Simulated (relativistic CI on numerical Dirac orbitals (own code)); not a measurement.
Pa⁶³⁺: computed level list

These numbers are calculated, not measured: Dirac-Coulomb-Breit CI, KLI orbitals optimised for each configuration, a model potential for QED, unscaled Slater integrals (own radial code, finite nucleus).

Configuration list (outside the closed core [Ne]): 3s2.3p6.3d10, 3s2.3p6.3d9.4s, 3s2.3p6.3d9.4p, 3s2.3p6.3d9.4d, 3s2.3p5.3d10.4s, 3s2.3p6.3d9.4f, 3s2.3p5.3d10.4p, 3s2.3p6.3d8.4s2, 3s2.3p5.3d10.4d, 3s2.3p6.3d8.4s.4p, 3s.3p6.3d10.4s, 3s2.3p6.3d9.5s, 3s2.3p5.3d10.4f, 3s2.3p6.3d8.4s.4d, 3s2.3p6.3d8.4p2, 3s2.3p6.3d9.5p. Levels of other configurations are missing.

```tsv
No.	Configuration	Term	J	E (10³ cm⁻¹)	%	Next component (%)	Landé g
1	3s2.3p6.3d10	1S	0	0.0	100		
2	3s2.3p6.3d9.4s	3D	3	21164.4	100		1.317
3	3s2.3p6.3d9.4s	1D	2	21185.7	59	41 3D	1.050
4	3s2.3p6.3d9.4p	3P°	2	22307.3	50	34 3D°	1.278
5	3s2.3p6.3d9.4p	3F°	3	22317.4	45	33 1F°	1.093
6	3s2.3p6.3d9.4s	3D	1	22613.5	100		0.478
7	3s2.3p6.3d9.4s	3D	2	22625.9	59	41 1D	1.081
8	3s2.3p6.3d9.4p	3F°	2	23753.0	76	19 1D°	0.746
9	3s2.3p6.3d9.4p	3D°	1	23793.6	50	32 1P°	0.822
10	3s2.3p6.3d9.4p	3F°	4	24797.1	100		1.236
11	3s2.3p6.3d9.4p	1D°	2	24816.3	48	40 3P°	1.190
12	3s2.3p6.3d9.4p	1P°	1	24829.1	61	31 3P°	1.093
13	3s2.3p6.3d9.4p	3D°	3	24853.7	72	26 1F°	1.225
14	3s2.3p6.3d9.4p	3P°	0	26214.1	100		
15	3s2.3p6.3d9.4p	3P°	1	26256.3	49	42 3D°	1.025
16	3s2.3p6.3d9.4p	3F°	3	26261.5	53	40 1F°	1.053
17	3s2.3p6.3d9.4p	3D°	2	26287.7	53	21 1D°	1.054
18	3s2.3p6.3d9.4d	3P	1	26392.5	47	38 3S	1.544
19	3s2.3p6.3d9.4d	3G	4	26445.8	51	40 1G	1.033
20	3s2.3p6.3d9.4d	3D	2	26462.0	50	28 3P	1.170
21	3s2.3p6.3d9.4d	3F	3	26489.8	49	23 1F	1.072
22	3s2.3p5.3d10.4s	3P°	2	26762.1	99	1 3s2.3p6.3d9.4p 3P°	1.480
23	3s2.3p5.3d10.4s	1P°	1	26799.1	66	33 3P°	1.149
24	3s2.3p6.3d9.4d	1P	1	26928.3	57	25 3S	1.149
25	3s2.3p6.3d9.4d	3G	5	26946.3	100		1.187
26	3s2.3p6.3d9.4d	3D	3	26992.1	61	36 1F	1.183
27	3s2.3p6.3d9.4d	1D	2	27006.3	48	43 3P	1.175
28	3s2.3p6.3d9.4d	3F	4	27012.5	81	19 1G	1.189
29	3s2.3p6.3d9.4d	3P	0	27257.3	75	25 1S	
30	3s2.3p6.3d9.4d	3D	1	27860.7	36	24 1P	1.036
31	3s2.3p6.3d9.4d	3G	3	27887.1	83	16 1F	0.783
32	3s2.3p5.3d10.4p	3D	2	27894.5	37	25 1D	1.044
33	3s2.3p5.3d10.4p	3P	1	27934.3	32	19 3S	1.256
34	3s2.3p6.3d9.4d	3F	2	27973.0	47	24 1D	0.890
35	3s2.3p6.3d9.4d	1S	0	28312.9	74	25 3P	
36	3s2.3p6.3d9.4d	3P	1	28383.1	51	28 3S	1.457
37	3s2.3p6.3d9.4d	3G	4	28412.5	49	40 1G	1.039
38	3s2.3p6.3d9.4d	3D	2	28435.1	50	24 3P	1.148
39	3s2.3p6.3d9.4d	3F	3	28454.2	51	25 1F	1.074
40	3s2.3p6.3d9.4f	3P°	0	28577.8	100		
41	3s2.3p6.3d9.4f	3P°	1	28616.8	69	31 3D°	1.177
42	3s2.3p6.3d9.4f	3H°	5	28653.2	52	44 1H°	1.012
43	3s2.3p6.3d9.4f	3D°	2	28672.6	55	25 3F°	1.075
44	3s2.3p6.3d9.4f	3F°	3	28705.6	55	18 3D°	1.052
45	3s2.3p6.3d9.4f	3G°	4	28714.5	51	26 1G°	1.020
46	3s2.3p6.3d9.4f	3H°	6	28791.3	100		1.155
47	3s2.3p6.3d9.4f	1D°	2	28808.2	55	28 3P°	1.087
48	3s2.3p6.3d9.4f	3F°	4	28858.6	64	33 1G°	1.146
49	3s2.3p6.3d9.4f	3G°	5	28875.4	83	16 1H°	1.155
50	3s2.3p6.3d9.4f	1F°	3	28882.4	48	43 3D°	1.114
51	3s2.3p6.3d9.4f	3D°	1	29085.0	42	38 1P°	0.892
52	3s2.3p6.3d9.4f	3H°	4	30098.7	85	13 1G°	0.821
53	3s2.3p6.3d9.4f	3F°	2	30126.5	49	39 1D°	0.887
54	3s2.3p6.3d9.4f	3G°	3	30183.1	70	25 1F°	0.822
55	3s2.3p6.3d9.4f	3P°	2	30238.6	45	40 3D°	1.253
56	3s2.3p6.3d9.4f	3H°	5	30270.0	46	41 1H°	1.030
57	3s2.3p6.3d9.4f	3F°	3	30306.9	41	36 3D°	1.137
58	3s2.3p6.3d9.4f	3G°	4	30321.3	46	28 1G°	1.067
59	3s2.3p6.3d9.4f	1P°	1	30382.3	62	27 3D°	0.923
60	3s2.3p5.3d10.4p	3D	3	30388.4	100		1.319
61	3s2.3p5.3d10.4p	1P	1	30389.3	56	36 3S	1.311
62	3s2.3p5.3d10.4p	3P	2	30444.5	67	33 1D	1.320
63	3s2.3p5.3d10.4p	1S	0	30674.5	62	36 3P	
64	3s2.3p5.3d10.4d	3P°	0	31996.7	100		
65	3s2.3p5.3d10.4d	3P°	1	32041.5	59	36 3D°	1.099
66	3s2.3p5.3d10.4d	3F°	3	32045.1	53	41 1F°	1.050
67	3s2.3p5.3d10.4d	3D°	2	32081.4	54	18 3F°	1.060
68	3s2.3p5.3d10.4d	3F°	4	32548.6	100		1.238
69	3s2.3p5.3d10.4d	1D°	2	32573.7	48	41 3P°	1.196
70	3s2.3p5.3d10.4d	1P°	1	32575.3	62	24 3P°	1.057
```

Energies count from the lowest computed level; ° marks odd parity.

The mean weight of the leading LS term, summed over parents, in these 70 levels is 63 %, and that of the leading jj configuration (from the same eigenvectors) 97 %, so jj coupling describes them better and the LS labels are nominal.

At this charge energies of transitions that change n are usually good to better than 1 %, and those within a shell (Δn = 0) to a few per cent.

LS names give the leading component of a level, which can be under half, so a name can repeat, a term be missing and a line seem to break the LS rules.

Timing: the run behind this took 1.1 s on one thread (processor not recorded).
